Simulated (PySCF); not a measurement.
H2Al2F4O2, singlet, at a GFN2-xTB geometry (such geometries of metal compounds can be far from the true shape); PySCF with BLYP/STO-3G.

Here is a job for PySCF.
```python
from pyscf import gto, scf, dft

mol = gto.M(
    atom='''
Al    1.321330    0.151551   -0.004336
Al   -1.321330   -0.151551    0.004336
O    -0.139225    1.213896    0.001075
H    -0.248175    2.163820    0.001916
F     2.102528    0.239878    1.431257
F     2.092924    0.241323   -1.445024
O     0.139225   -1.213896   -0.001075
H     0.248175   -2.163820   -0.001916
F    -2.092924   -0.241323    1.445024
F    -2.102528   -0.239878   -1.431257
''',
    basis='sto-3g',
    charge=0,
    spin=0,
    verbose=4,
)

mf = dft.RKS(mol)
mf.xc = 'blyp'
mf.kernel()
mf.analyze()
```

Problem. Write the output that PySCF gives for this input, abridged.

Solution. 
```
PySCF version 2.14.0

[INPUT] verbose = 4
[INPUT] num. atoms = 10
[INPUT] num. electrons = 80
[INPUT] charge = 0
[INPUT] spin (= nelec alpha-beta = 2S) = 0
[INPUT] symmetry False subgroup None
[INPUT] Mole.unit = angstrom
[INPUT] Symbol           X                Y                Z      unit          X                Y                Z       unit  Magmom
[INPUT]  1 Al     1.321330000000   0.151551000000  -0.004336000000 AA    2.496951820172   0.286389883904  -0.008193852476 Bohr   0.0
[INPUT]  2 Al    -1.321330000000  -0.151551000000   0.004336000000 AA   -2.496951820172  -0.286389883904   0.008193852476 Bohr   0.0
[INPUT]  3 O     -0.139225000000   1.213896000000   0.001075000000 AA   -0.263097119693   2.293930983705   0.002031455584 Bohr   0.0
[INPUT]  4 H     -0.248175000000   2.163820000000   0.001916000000 AA   -0.468982780964   4.089027182856   0.003620715255 Bohr   0.0
[INPUT]  5 F      2.102528000000   0.239878000000   1.431257000000 AA    3.973202089230   0.453303723308   2.704683743867 Bohr   0.0
[INPUT]  6 F      2.092924000000   0.241323000000  -1.445024000000 AA    3.955053159529   0.456034377558  -2.730699603424 Bohr   0.0
[INPUT]  7 O      0.139225000000  -1.213896000000  -0.001075000000 AA    0.263097119693  -2.293930983705  -0.002031455584 Bohr   0.0
[INPUT]  8 H      0.248175000000  -2.163820000000  -0.001916000000 AA    0.468982780964  -4.089027182856  -0.003620715255 Bohr   0.0
[INPUT]  9 F     -2.092924000000  -0.241323000000   1.445024000000 AA   -3.955053159529  -0.456034377558   2.730699603424 Bohr   0.0
[INPUT] 10 F     -2.102528000000  -0.239878000000  -1.431257000000 AA   -3.973202089230  -0.453303723308  -2.704683743867 Bohr   0.0

nuclear repulsion = 595.188295528344
number of shells = 30
number of NR pGTOs = 150
number of NR cGTOs = 50
basis = sto-3g
ecp = {}

******** <class 'pyscf.dft.rks.RKS'> ********
method = RKS
initial guess = minao
damping factor = 0
level_shift factor = 0
DIIS = <class 'pyscf.scf.diis.CDIIS'>
diis_start_cycle = 1
diis_space = 8
diis_damp = 0
SCF conv_tol = 1e-09
SCF conv_tol_grad = None
SCF max_cycles = 50
direct_scf = True
direct_scf_tol = 1e-13
XC library pyscf.dft.libxc version 7.1.2
    S. Lehtola, C. Steigemann, M. J. T. Oliveira, and M. A. L. Marques,  SoftwareX 7, 1–5 (2018)
XC functionals = blyp
    A. D. Becke,  Phys. Rev. A 38, 3098 (1988)
    C. Lee, W. Yang, and R. G. Parr,  Phys. Rev. B 37, 785 (1988)
    B. Miehlich, A. Savin, H. Stoll, and H. Preuss,  Chem. Phys. Lett. 157, 200 (1989)
radial grids:
    Treutler-Ahlrichs [JCP 102, 346 (1995); DOI:10.1063/1.469408] (M4) radial grids

becke partition: Becke, JCP 88, 2547 (1988); DOI:10.1063/1.454033
pruning grids: <function nwchem_prune>
grids dens level: 3
symmetrized grids: False
atomic radii adjust function: <function treutler_atomic_radii_adjust>
small_rho_cutoff = 0
Set gradient conv threshold to 3.16228e-05
Initial guess from minao.
tot grids = 143192
init E= -1022.77254397399
  HOMO = -0.538943433603453  LUMO = -0.113258762923898  gap/eV = 11.58347
cycle= 1 E= -1021.74473865673  delta_E= 1.03  |g|= 1.13  |ddm|=    4
  HOMO = 0.0963859293713879  LUMO = 0.223617325865863  gap/eV = 3.46214
cycle= 2 E= -1021.43041539333  delta_E= 0.314  |g|= 1.55  |ddm|=    4
  HOMO = -0.0515064574000398  LUMO = 0.214941577995039  gap/eV = 7.25042
cycle= 3 E= -1022.20402965946  delta_E= -0.774  |g|= 0.313  |ddm|= 2.53
  HOMO = -0.0379288923466424  LUMO = 0.188136710415907  gap/eV = 6.15156
cycle= 4 E= -1022.23364066409  delta_E= -0.0296  |g|= 0.0715  |ddm|= 0.554
  HOMO = -0.0461384012676134  LUMO = 0.188727070134691  gap/eV = 6.39102
cycle= 5 E= -1022.23534090288  delta_E= -0.0017  |g|= 0.00521  |ddm|= 0.107
  HOMO = -0.0459737736295448  LUMO = 0.188807444685708  gap/eV = 6.38872
cycle= 6 E= -1022.23535090473  delta_E= -1e-05  |g|= 0.00102  |ddm|= 0.00801
  HOMO = -0.0461505497846238  LUMO = 0.18881648154905  gap/eV = 6.39378
cycle= 7 E= -1022.23535134062  delta_E= -4.36e-07  |g|= 3.42e-05  |ddm|= 0.00192
  HOMO = -0.046150845081805  LUMO = 0.188816915710187  gap/eV = 6.39380
cycle= 8 E= -1022.2353513409  delta_E= -2.84e-10  |g|= 3.21e-06  |ddm|= 3.53e-05
  HOMO = -0.0461509496162955  LUMO = 0.188816477801735  gap/eV = 6.39379
Extra cycle  E= -1022.2353513409  delta_E= 6.14e-12  |g|= 3.59e-06  |ddm|= 9.33e-06
converged SCF energy = -1022.2353513409
**** SCF Summaries ****
Total Energy =                       -1022.235351340897978
Nuclear Repulsion Energy =             595.188295528344497
One-electron Energy =                -2623.325812072402641
Two-electron Energy =                 1005.902165203160052
Two-electron Coulomb Energy =         1104.008456455096621
DFT Exchange-Correlation Energy =      -98.106291251936526
HOMO-LUMO gap [eV] =                     6.393789369598366
**** MO energy ****
MO #1   energy= -54.7972560926032  occ= 2
MO #2   energy= -54.7971626792326  occ= 2
MO #3   energy= -23.8132398496921  occ= 2
MO #4   energy= -23.8131703317521  occ= 2
MO #5   energy= -23.8131260076641  occ= 2
MO #6   energy= -23.8131234791178  occ= 2
MO #7   energy= -18.5026820239248  occ= 2
MO #8   energy= -18.502271156962   occ= 2
MO #9   energy= -3.73136467506605  occ= 2
MO #10  energy= -3.73038419430076  occ= 2
MO #11  energy= -2.28301753440974  occ= 2
MO #12  energy= -2.28132292228935  occ= 2
MO #13  energy= -2.28010716715072  occ= 2
MO #14  energy= -2.27987649692578  occ= 2
MO #15  energy= -2.27971225650379  occ= 2
MO #16  energy= -2.27869234121407  occ= 2
MO #17  energy= -0.864322725512499 occ= 2
MO #18  energy= -0.855512284250213 occ= 2
MO #19  energy= -0.844557440338784 occ= 2
MO #20  energy= -0.844403803137278 occ= 2
MO #21  energy= -0.836922454167646 occ= 2
MO #22  energy= -0.82673037322536  occ= 2
MO #23  energy= -0.446438018606289 occ= 2
MO #24  energy= -0.348238220173313 occ= 2
MO #25  energy= -0.275005137253404 occ= 2
MO #26  energy= -0.232729550211671 occ= 2
MO #27  energy= -0.18033052867767  occ= 2
MO #28  energy= -0.172364555618133 occ= 2
MO #29  energy= -0.144287880924967 occ= 2
MO #30  energy= -0.125274347886756 occ= 2
MO #31  energy= -0.121250977042856 occ= 2
MO #32  energy= -0.0982614059177792 occ= 2
MO #33  energy= -0.0822103249526442 occ= 2
MO #34  energy= -0.0643714647979589 occ= 2
MO #35  energy= -0.0638593333819992 occ= 2
MO #36  energy= -0.0598554212942386 occ= 2
MO #37  energy= -0.0469935352017487 occ= 2
MO #38  energy= -0.0468539295804854 occ= 2
MO #39  energy= -0.0464341974542806 occ= 2
MO #40  energy= -0.0461509496162955 occ= 2
MO #41  energy= 0.188816477801735  occ= 0
MO #42  energy= 0.287552482932639  occ= 0
MO #43  energy= 0.287601494843072  occ= 0
MO #44  energy= 0.311127177844073  occ= 0
MO #45  energy= 0.373952119328362  occ= 0
MO #46  energy= 0.393131464995011  occ= 0
MO #47  energy= 0.483404118418328  occ= 0
MO #48  energy= 0.50782476135536   occ= 0
 ** Mulliken pop on meta-lowdin orthogonal AOs  **
 ** Mulliken pop  **
 ** Mulliken atomic charges  **
charge of    0Al =      0.57810
charge of    1Al =      0.57810
charge of    2O =     -0.29116
charge of    3H =      0.16118
charge of    4F =     -0.22406
charge of    5F =     -0.22406
charge of    6O =     -0.29116
charge of    7H =      0.16118
charge of    8F =     -0.22406
charge of    9F =     -0.22406
Dipole moment(X, Y, Z, Debye): -0.00000, -0.00000,  0.00000
```
